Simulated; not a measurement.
Reactions of `[CH3][Sn]([OH])([OH])[OH]`.

Isolated molecules relaxed with PBE0-D4/def2-TZVP; ΔE leaves out vibrations. CCSD(T)/CBS is the MP2 limit (def2-TZVPP, def2-QZVPP) plus CCSD(T) − MP2 in def2-TZVPP, frozen cores. This one scheme is used for every species, atoms too. Open shells (•) are unrestricted, without spin–orbit coupling. Spin–orbit coupling would lower the free atoms: a little for C, O; strongly for Sn. def2 core potentials past Kr. For Br, Sn outer-core shells are correlated without core-valence functions, so the limit isn't a true one: a few kJ/mol of doubt a bond, and 10 to 20 or more in all where bonds break to atoms. Scalar relativity is left out up to krypton. Each species was taken in one conformer, which may not be the lowest.

| reaction | CCSD/CBS(def2) (eV) | CCSD(T)/CBS(def2) (eV) |
| --- | --- | --- |
| `[CH3][Sn]([OH])([OH])[OH]` + H₂O → `[OH][Sn]([OH])([OH])[OH]` + CH₄ | -0.28 | -0.28 |
| `[CH3][Sn]([OH])([OH])[OH]` → `C[O][SnH]([OH])[OH]` | 1.09 | 1.11 |
| `[CH3][Sn]([OH])([OH])[OH]` + H₂ → `[OH][SnH]([OH])[OH]` + CH₄ | -0.27 | -0.22 |
| `[CH3][Sn]([OH])([OH])[OH]` → C• + 6 H• + 3 O• + Sn• | 40.34 | 41.09 |
| `[CH3][Sn]([OH])([OH])[OH]` + H₂ → `[CH3][SnH]([OH])[OH]` + H₂O | 0.15 | 0.20 |
| `[CH3][Sn]([OH])([OH])[OH]` → `[CH2]` (triplet) + `[OH][SnH]([OH])[OH]` | 4.87 | 5.00 |
| `[CH3][Sn]([OH])([OH])[OH]` → `OO` + `[CH3][Sn][OH]` | 4.57 | 4.57 |
| `[CH3][Sn]([OH])([OH])[OH]` + `COB(O)Br` → `COB(Br)OC` + `[OH][SnH]([OH])[OH]` | 1.01 | 1.03 |
| `[CH3][Sn]([OH])([OH])[OH]` + HBr → `[OH][Sn]([OH])([OH])[Br]` + CH₄ | -1.10 | -1.09 |
| `[CH3][Sn]([OH])([OH])[OH]` + `[SiH3]O[Si]S` → `CS[Si]O[SiH3]` + `[OH][SnH]([OH])[OH]` | 0.59 | 0.58 |

Largest T1 diagnostic: 0.016, for `[CH3][Sn][OH]`.

Wall times of runs on species here (2 to 12 atoms): PBE0-D4/def2-TZVPP single point (17 runs), 0.05 to 12 s each on 2 to 4 threads, plus one NVIDIA H100 GPU for one of the runs; PBE0-D4/def2-TZVP vibrational analysis (17 runs), 0.15 s to 6.7 min each on 2 to 4 threads, plus one NVIDIA H100 GPU for one of the runs. They ran on various AMD EPYC, Arm Neoverse and Intel Xeon processors (where recorded). Some hosts and some GPUs were shared with other jobs. The program was a development build.
